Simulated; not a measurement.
Values are calculated unless marked as measured or tabulated.
Fl, configuration [Rn] 5f14 6d10 7s2 7p2 (a chosen configuration; the ground configuration is not known).

Level of theory: Dirac Kohn-Sham, PBEsol, spin-unpolarised, spherical densities, finite nucleus; open shells fill j = l - 1/2 first; Fermi nuclear charge, rms radius 6.1 fm (estimated from 0.836 A^(1/3) + 0.57 fm) (a radial shooting solver on a logarithmic mesh with Libxc functionals).

Energy parts (eV):
| part | energy |
|---|---|
| total | -1353358.23 |
| kinetic | 1972471.59 |
| electron-nucleus | -3785854.97 |
| Hartree | 479572.15 |
| exchange-correlation | -19546.99 |

Orbitals (lengths in bohr, moments of r in powers of bohr; <r^-3> diverges for s and p1/2):
orbital  occ.  eigenvalue (eV)   <1/r>       <r^4>  <r^-3>  small-component weight
1s1/2       2        -200855.8   194.7   5.572e-08       -                2.15e-01
2s1/2       2        -41169.30   52.56   6.580e-06       -                5.35e-02
2p1/2       2        -40221.41   53.61   3.362e-06       -                5.44e-02
2p3/2       4        -28214.65   29.37  0.00001081   79430                4.03e-02
3s1/2       2        -11074.46   18.29   0.0002386       -                1.88e-02
3p1/2       2        -10587.38   18.44   0.0001902       -                1.90e-02
3p3/2       4        -7675.909   12.00   0.0004404   21780                1.48e-02
3d3/2       4        -6889.696   11.90   0.0002636    3953                1.47e-02
3d5/2       6        -6403.940   10.98   0.0003246    2586                1.38e-02
4s1/2       2        -3189.181   7.750    0.004473       -                7.37e-03
4p1/2       2        -2945.514   7.707    0.004265       -                7.32e-03
4p3/2       4        -2111.219   5.521    0.008748    6440                5.71e-03
4d3/2       4        -1727.415   5.354    0.008222    1148                5.47e-03
4d5/2       6        -1595.411   5.026    0.009736   722.3                5.15e-03
4f5/2       6        -1092.284   4.816    0.007844   197.7                4.80e-03
4f7/2       8        -1053.217   4.694    0.008483   178.3                4.66e-03
5s1/2       2        -840.5456   3.583     0.06393       -                2.82e-03
5p1/2       2        -729.7493   3.491     0.06898       -                2.72e-03
5p3/2       4        -487.5121   2.643      0.1399    1863                2.06e-03
5d3/2       4        -324.9655   2.443      0.1819   301.9                1.82e-03
5d5/2       6        -291.1219   2.306      0.2172   185.8                1.69e-03
5f5/2       6         -98.3303   1.949      0.4353   38.59                1.26e-03
5f7/2       8         -90.9552   1.898      0.4800   34.19                1.21e-03
6s1/2       2        -158.0506   1.606       1.066       -                8.64e-04
6p1/2       2        -116.9493   1.498       1.388       -                7.69e-04
6p3/2       4         -64.3139   1.132       3.377   377.8                5.10e-04
6d3/2       4         -17.0725  0.8722       11.12   39.99                3.08e-04
6d5/2       6         -12.7995  0.8032       15.88   22.61                2.64e-04
7s1/2       2         -13.2242  0.5860       47.41       -                1.38e-04
7p1/2       2          -4.9455  0.4601       145.6       -                8.20e-05
7p3/2       0          -1.3509  0.2919        1033   18.13                3.03e-05

The highest occupied level is 7p1/2 at -4.945 eV. The density falls to 0.001 e/bohr^3 at r = 4.44 bohr. The electron density at the nucleus is 4.189e+07 e/bohr^3.

The calculation behind this took 0.31 s of wall time on one thread (processor not recorded).
